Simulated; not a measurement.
Reactions of C₂H₄ClI (`ClCCI`).

Calculated with an electronic-structure code (gas phase, PBE0-D4/def2-TZVP geometries, no zero-point term in ΔE). CCSD(T)/CBS adds triple-zeta CCSD(T) − MP2 to the extrapolated MP2 energy (def2 sets, frozen cores). This one scheme is used for every species, atoms too. No spin–orbit coupling; open shells (•) take unrestricted orbitals. Spin–orbit coupling would lower the free atoms: a little for C, Cl; strongly for I. Elements past krypton have def2 core potentials. For I, Te outer-core shells are correlated without core-valence functions, so the limit isn't a true one: a few kJ/mol of doubt a bond, and 10 to 20 or more in all where bonds break to atoms. Each species was taken in one conformer, which may not be the lowest.

| reaction | MP2/CBS(def2) (kJ/mol) |
| --- | --- |
| `ClCCI` + `O[SiH3]` → `[SiH3]OCI` + `CCl` | 66 |
| `ClCCI` → `CC(Cl)I` | 7 |
| `ClCCI` + H₂ → `CCCl` + HI | -47 |
| `ClCCI` + H–F → `FCCI` + HCl | 39 |
| `ClCCI` → `ClCI` + `[CH2]` (triplet) | 475 |
| `ClCCI` + HI → `ICCI` + HCl | -32 |
| `ClCCI` + `[SiH3][TeH]` → `[SiH3][Te]CCl` + `CI` | 13 |
| `ClCCI` → 2 C• + Cl• + 4 H• + I• | 2774 |
| `ClCCI` + `C[CH2][AlH2]` → `C[CH]([AlH2])CCl` + `CI` | 4 |
| `ClCCI` + `CCO` → `CCOCCCl` + HI | 47 |

Task: Give the CCSD(T)/CBS values in the same order. (An estimate is asked.)

Result: Computed: 59, 10, -57, 28, 461, -25, 16, 2721, 3, 37 kJ/mol.

Largest T1 diagnostic: 0.011, for `[CH2]` (triplet).

Wall times of runs on species here: PBE0-D4/def2-TZVP vibrational analysis (18 runs), 0.15 s to 2.4 min each. They ran on 2 to 4 threads of various AMD EPYC, Arm Neoverse and Intel Xeon processors (where recorded), plus one NVIDIA H100 GPU for one of the runs. Some shared hosts and GPUs; development build.
